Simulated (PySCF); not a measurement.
A side-by-side comparison of computed properties.

First species: C₄H₇N₄PSi.
SMILES: `N#C[Si@](N)(P)N1C=CN=C1`

Second species: C7H7NOS.
Cartesian coordinates in Å at the GFN2-xTB level; atoms count from 1:
```
atom  x, y, z in Å
O1     3.510    0.222    0.773
C2     2.744   -0.643   -0.041
C3     1.271   -0.466    0.147
C4     0.477    0.460   -0.462
C5    -0.853    0.373   -0.004
N6    -2.050    0.982   -0.227
C7    -2.990    0.392    0.573
C8    -2.416   -0.603    1.321
C9    -1.057   -0.620    0.958
S10    0.413   -1.457    1.306
H11    3.210    1.127    0.632
H12    3.046   -1.653    0.247
H13    2.996   -0.484   -1.101
H14    0.829    1.155   -1.205
H15   -2.220    1.739   -0.866
H16   -4.010    0.721    0.554
H17   -2.907   -1.231    2.036
```

Levels: PBE0/pcSseg-1 for dipole moment, HOMO energy, LUMO energy and HOMO–LUMO gap; GFN2-xTB for rotational constant A and rotational constant C. Geometries: GFN2-xTB. Each species is one conformer at its optimised geometry, gas phase, non-relativistic unless stated; the electronic structure was computed with PySCF and density fitting.

Dipoles, sizes and rotational constants follow the conformer. The torsions of the flexible species, by atom-mapped SMILES:
- `[N:1]#[C:2][Si@:3]([NH2:4])([PH2:5])[n:6]1[cH:7][cH:8][n:9][cH:10]1`: C2–Si3–N6–C7 147°, H–N4–Si3–C2 65°, H–N4–Si3–C2 -85°, H–P5–Si3–C2 43°, H–P5–Si3–C2 -50°
- `[OH:1][CH2:2][c:3]1[cH:4][c:5]2[nH:6][cH:7][cH:8][c:9]2[s:10]1`: O1–C2–C3–C4 84°, H–O1–C2–C3 -53°

Q: Which has the higher dipole moment?

A: The first: 4.83 D against 4.13 D, a difference of 0.70 D.

Q: Which of the two has the higher LUMO energy, and by how much?

A: The second: -0.39 eV against -1.07 eV, a difference of 0.68 eV.

Q: Which has the higher rotational constant A?

A: The second: 3.023 GHz against 1.304 GHz, a difference of 1.719 GHz.

Q: Which has the higher HOMO–LUMO gap?

A: The first: 5.93 eV against 5.49 eV, a difference of 0.44 eV.

Q: Which of the two has the higher HOMO energy, and by how much?

A: The second: -5.88 eV against -7.00 eV, a difference of 1.12 eV.

Q: Which has the higher rotational constant C?

A: The second: 0.643 GHz against 0.610 GHz, a difference of 0.033 GHz.

On the first: In atomic units the dipole is 1.90 e·bohr (1 au = 2.5417 D). A dipole of 4.83 D is allowed in C1, and pure rotational transitions are dipole-allowed.

On the second: A dipole of 4.13 D is allowed in C1, and pure rotational transitions are dipole-allowed. The dipole equals about 13.8 × 10⁻³⁰ C·m (1 D = 3.33564 × 10⁻³⁰ C·m).

Of two timed runs behind this (PBE0/pcSseg-1 NMR shielding; inputs of 17 atoms), the shorter took 40 s of wall time and the longer 2.7 min, on one thread (processor not recorded).
